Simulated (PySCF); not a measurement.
How methods differ on the ionisation energy of Lr⁷⁷⁺

Lr⁷⁷⁺ [Ar] 3d8 [3d3/2^4 3d5/2^4, M_J = 4] → Lr⁷⁸⁺ [Ar] 3d7 [3d3/2^4 3d5/2^3, M_J = 9/2], as a difference of total energies. Computed with PySCF 2.14 in an even-tempered Gaussian basis (15 s from 31 bohr⁻², ratio 2.8; 13 p from 40 bohr⁻², ratio 2.8; 8 d from 40 bohr⁻², ratio 2.8; 3 f from 140 bohr⁻², ratio 3), with the two-component X2C-1e Hamiltonian. Correlated levels: [Ne] frozen; the 70 highest virtual spinors dropped. "Screened" scales the spin-orbit matrix elements by Boettger's factors to mimic the two-electron term; Breit and QED terms are absent.

```json
{"method": "GHF (spin-free)", "ionisation energy (eV)": "10445.6"}
{"method": "GMP2 (spin-free)", "ionisation energy (eV)": "10446.8"}
{"method": "GHF (screened spin-orbit)", "ionisation energy (eV)": "10314.4"}
{"method": "GMP2 (screened spin-orbit)", "ionisation energy (eV)": "10315.6"}
```

Breit and QED terms and the two-electron picture change are absent.

The spin-free rows relax to the high-spin LS determinant and lack the spin-orbit shift.

The labels give the starting determinants; with spin-orbit coupling the two ends relaxed to ⟨J²⟩ = 20.00, ⟨L²⟩ = 13.69, ⟨S²⟩ = 1.95 and ⟨J²⟩ = 24.75, ⟨L²⟩ = 16.95, ⟨S²⟩ = 2.58.

For comparison: 10310 ± 120 eV (theoretical estimate listed by NIST; NIST Atomic Spectra Database, ionization energies).
